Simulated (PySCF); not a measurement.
The numbers are results of r2SCAN-D4/def2-TZVP (PySCF), not measurements. Isolated molecules, 0 K electronic values unless said otherwise. One relaxed conformer stands for a flexible species; it need not be the lowest. Delta-SCF ions had no search for a lower state. Excitations are Tamm–Dancoff values on a coarser integration grid. The basis has no diffuse functions, so Rydberg states are missing or too high.

Reference species (SMILES): `[H]/N=C\B=N` (neutral, multiplicity 1).

The vertical ionisation energy (Delta-SCF) is 10.13 eV. The T1 excitation (TDA) comes out as 3.47 eV and the S1 excitation (TDA) is 4.52 eV.

Changed species: `N=C=BN`.

Question: Give the shifts of the vertical ionisation energy (Delta-SCF), T1 excitation (TDA) and S1 excitation (TDA).

Answer: the vertical ionisation energy (Delta-SCF) falls by 2.83 eV, to 7.30 eV; the T1 excitation (TDA) drops by 2.50 eV, to 0.97 eV; the S1 excitation (TDA) drops by 2.79 eV, to 1.73 eV.
